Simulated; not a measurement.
Values are calculated unless marked as measured or tabulated.
Ra32+, 56 electrons, occupied as [Kr] 4d10 4f10.

Code: a radial shooting solver on a logarithmic mesh with Libxc functionals. Model: Dirac Kohn-Sham, BLYP, spin-unpolarised, spherical densities, finite nucleus; open shells fill j = l - 1/2 first; Fermi nuclear charge, rms radius 5.7211 fm.

Energy parts (hartree):
part                       energy
total                 -24530.2676
kinetic                29431.2816
electron-nucleus      -60550.9808
Hartree                 6991.0675
exchange-correlation    -401.6358

Orbitals (lengths in bohr, moments of r in powers of bohr; <r^-3> diverges for s and p1/2; r(max) is where P^2 peaks):
| orbital | occ. | eigenvalue (hartree) | <1/r> | r(max) | <r> | <r^-3> |
|---|---|---|---|---|---|---|
| 1s1/2 | 2 | -3857.631 | 113.4 | 0.008784 | 0.01457 | - |
| 2s1/2 | 2 | -739.7090 | 28.42 | 0.05189 | 0.06045 | - |
| 2p1/2 | 2 | -714.2975 | 28.40 | 0.03742 | 0.04919 | - |
| 2p3/2 | 4 | -601.1834 | 21.66 | 0.04584 | 0.05887 | 30110 |
| 3s1/2 | 2 | -211.7451 | 10.41 | 0.1461 | 0.1569 | - |
| 3p1/2 | 2 | -200.1200 | 10.32 | 0.1355 | 0.1477 | - |
| 3p3/2 | 4 | -174.2446 | 8.551 | 0.1522 | 0.1650 | 7369 |
| 3d3/2 | 4 | -155.3872 | 8.451 | 0.1175 | 0.1426 | 1305 |
| 3d5/2 | 6 | -150.0092 | 8.077 | 0.1220 | 0.1478 | 1030 |
| 4s1/2 | 2 | -78.41653 | 4.562 | 0.3228 | 0.3362 | - |
| 4p1/2 | 2 | -73.21033 | 4.465 | 0.3186 | 0.3341 | - |
| 4p3/2 | 4 | -66.18667 | 3.864 | 0.3499 | 0.3658 | 2037 |
| 4d3/2 | 4 | -57.76682 | 3.707 | 0.3366 | 0.3600 | 342.4 |
| 4d5/2 | 6 | -56.40649 | 3.580 | 0.3454 | 0.3691 | 265.1 |
| 4f5/2 | 6 | -45.54024 | 3.354 | 0.2911 | 0.3497 | 66.85 |
| 4f7/2 | 4 | -45.17186 | 3.308 | 0.2947 | 0.3538 | 63.21 |

The highest occupied level is 4f7/2 at -1229.2 eV. For comparison, the ionisation energy in NIST's Atomic Spectra Database is 1250 eV (theoretical). In exact Kohn-Sham theory the highest level is minus the ionisation energy, but local and semilocal functionals leave it too shallow, through self-interaction and a potential that decays too fast; potentials with the right tail come closer. Summed over all electrons, <r^2> = 4.584 bohr^2, which gives a Langevin (diamagnetic) susceptibility term of -3.63 x 10^-6 cm^3/mol.

Beside tabulated values, note that spin-unpolarised runs miss the spin-polarisation part of the exchange energy of open shells.

Run time: the run behind this took 0.1 s (wall time) on one thread (processor not recorded).
